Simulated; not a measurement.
Reactions of BH₆NSeSi (`NB[Se][SiH3]`).

Isolated molecules relaxed with PBE0-D4/def2-TZVP; ΔE leaves out vibrations. CCSD(T)/CBS is the MP2 limit (def2-TZVPP, def2-QZVPP) plus CCSD(T) − MP2 in def2-TZVPP, frozen cores. This one scheme is used for every species. def2 core potentials past Kr. For Ge, I, In, Se outer-core shells are correlated without core-valence functions, which leaves a few kJ/mol of doubt a bond. Scalar relativity is left out up to krypton. One conformer a species, not always the lowest.

Order these by ΔE at CCSD(T)/CBS, lowest first. (Estimate.)
A. `NB[Se][SiH3]` + `NN[SiH3]` → `NN([SiH3])[SiH3]` + `NB[SeH]`
B. `NB[Se][SiH3]` + `O[SiH2]F` → `NBO[SiH2]F` + `[SiH3][SeH]`
C. `NB[Se][SiH3]` + fluoromethane → `FC[Se][SiH3]` + `BN`
D. `NB[Se][SiH3]` + `CCI` → `CC([SiH3])I` + `NB[SeH]`
E. `NB[Se][SiH3]` + `BNC=C` → `BN([SiH3])C=C` + `NB[SeH]`
F. `NB[Se][SiH3]` + `[OH][GeH]` → `[SiH3][O][GeH]` + `NB[SeH]`
G. `NB[Se][SiH3]` + `[OH][InH2]` → `[SiH3][O][InH2]` + `NB[SeH]`

B (-13.3 kcal/mol), G (-11.3 kcal/mol), F (-7.6 kcal/mol), A (+1.2 kcal/mol), E (+6.5 kcal/mol), D (+15.4 kcal/mol), C (+25.2 kcal/mol).

Largest T1 diagnostic: 0.017, for `[OH][InH2]`.

Wall times of runs on species here: PBE0-D4/def2-TZVP vibrational analysis (14 runs), 7.5 s to 1.8 min each. They ran on 2 to 4 threads of various AMD EPYC, Arm Neoverse and Intel Xeon processors (where recorded), plus one NVIDIA H100 GPU for one of the runs. Some shared hosts and GPUs; development build.
